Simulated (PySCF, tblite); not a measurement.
A complex of ZnF2 and ammonia

A gas-phase complex of ZnF2 and ammonia; neutral, singlet. The structure comes from a short search (6 tight-binding starts) and was relaxed by PBE0-D3(BJ)/def2-SVPD; another way of binding may lie lower. Frequencies by PBE0-D3(BJ)/def2-SVPD show no clear imaginary mode.

Parts: 1 = ZnF2 ([F][Zn][F]), atoms 1–3; 2 = ammonia (N), atoms 4–7.

Coordinates in Å:
```
F1      0.135    1.094   -1.314
Zn2    -0.014    0.071    0.149
F3     -0.212   -1.515    0.967
N4      0.153    1.386    1.795
H5     -0.738    1.826    2.018
H6      0.444    0.859    2.616
H7      0.822    2.135    1.633
```

Contacts between parts, classed by geometry: Zn2···N4 2.113 Å (bond).

The parts are joined by the bond Zn2–N4, so these are energies of forming such bonds; deforming the relaxed parts to their shape in the adduct costs 5.8 kcal/mol, which the interaction energies leave out.

Interaction energies are complex less parts, with the parts frozen as they stand in it; counterpoise-corrected, in kcal/mol (PySCF).

Give the interaction energy at each level run.


| level | interaction | superposition error removed |
| --- | --- | --- |
| wB97M-D3(BJ)/def2-TZVPD | -28.00 | -0.65 |
| PBE0-D3(BJ)/def2-TZVPD | -29.17 | -0.67 |

What holds them together? Decompose the wB97M-D3(BJ)/def2-TZVPD energy: frozen parts, their antisymmetrised product, then relaxation.

electrostatic -63.2, Pauli repulsion +56.6, orbital relaxation -20.5, dispersion correction -1.5 kcal/mol, which sum to the value before the counterpoise correction; the Pauli term holds the exchange-correlation of the frozen density too. Of the attraction, 74 % is electrostatic, 24 % is orbital relaxation, 2 % is dispersion correction.

The parts were also relaxed and run alone, at the levels used for the complex: shieldings by PBE0/pcSseg-2; core levels by delta-SCF with SCAN, pcX-2 on the ionised atom and pcseg-1 elsewhere, spin-free X2C.

What does binding change?


```
              property   alone  in the complex  change
shielding of Zn2 (ppm)  1756.1          1658.6   -97.6
 shielding of N4 (ppm)   262.5           247.1   -15.4
 F1 1s core level (eV)  691.47          689.72   -1.75
 F3 1s core level (eV)  691.47          689.71   -1.76
 N4 1s core level (eV)  405.54          407.84   +2.29
```

Time and hardware: on one thread of Arm Neoverse V1, PBE0/pcSseg-2 NMR shielding in PySCF, 31 s. The hosts were shared with other jobs, which can slow a run.
